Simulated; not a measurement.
Seven cases of atomisation energy with Al to Br (electronic energies, kcal/mol); geometries: B3LYP-D3(BJ)/def2-TZVP. The cases were drawn at random from those of this class that have a high level and all functionals, leaving out states under which another spin lies or may lie. Left out are anions, K, Ca, elements past Kr, ionisation of Li, Na and Mg, pi-pi* triplets of linear molecules and other triplets made from a closed-shell parent. Runs that doubt their state, and full CI more than 15 mEh from coupled cluster, are set aside; a case stays where another high level and all functionals remain. AFQMC serves as high level only in triple zeta or larger, with a steady walk, a bar under 0.8 kcal/mol and agreement with other high levels or trials where they ran; where none ran, an unstable determinant or (outside 3d species) a high T1 diagnostic also bars it, so strongly correlated cases are thinned. No case was kept or dropped by the size of a functional's miss. High levels with a bar over 0.5 kcal/mol are left out too, and the seventh case lies inside the range of the six. Affinities count positive where energy is released, gaps as the second state minus the first. PBE is by the program in def2-TZVPD. High levels: P = CCSD(T)/CBS(cc-pVQZ,cc-pV5Z) + [CCSDT(Q) - CCSD(T)]/cc-pVQZ + [CCSDTQ - CCSDT(Q)]/cc-pVDZ; Q = CCSD(T)/CBS(cc-pVTZ,cc-pVQZ) + [CCSDT(Q) - CCSD(T)]/cc-pVDZ; R = CCSD(T)/CBS(def2-TZVPP,def2-QZVPP) + [CCSDT(Q) - CCSD(T)]/def2-TZVPP. Radicals and triplets start from unrestricted determinants; spin-orbit coupling is neglected. Cores are frozen in correlated methods (noble-gas shells, and filled d and f shells in the p block). No relativity. CBS(X,Y): correlation extrapolated as X^-3, Hartree-Fock from the larger set (Q,5: extrapolated as (X+1)exp(-9√X)). A bracket is a step between two methods taken in the basis named. For partners of very few electrons the exact lower level stands in for a higher one. Spin-orbit terms, left out, reach several kcal/mol for Br and I, and more for heavier atoms.

| case | PBE | level | high level |
|---|---|---|---|
| CH5GeO (SMILES C[O][GeH2], doublet) | 617.8 | Q | 612.5 |
| GaH2Br (SMILES [GaH2][Br]) | 207.0 | P | 213.0 |
| GePH4 (SMILES [GeH2][PH2], doublet) | 342.0 | R | 342.9 |
| SiNH2Br (SMILES N[Si]Br) | 388.1 | R | 381.3 |
| H4GeNO (SMILES [NH2][GeH2][O], doublet) | 488.7 | Q | 484.1 |
| H2GeOF (SMILES [OH][GeH][F], doublet) | 382.0 | Q | 379.3 |
| CH3GeO (SMILES O=[C][GeH3], doublet) | 478.3 | Q | withheld |

Problem. Fit a straight line from PBE to the high level over the first six rows by least squares, predict the seventh, and compare with the calculation.

Solution. Means: PBE 404.27, high level 402.18. Sxx = 96273.9, Sxy = 93684.2, slope 0.9731, intercept +8.79 kcal/mol; residual standard deviation 3.3 kcal/mol. Seventh row: 0.9731·(478.3) +8.79 = 474.2 kcal/mol. The calculation gave 464.9 kcal/mol: the line differs from it by +9.3, PBE itself by +13.4.
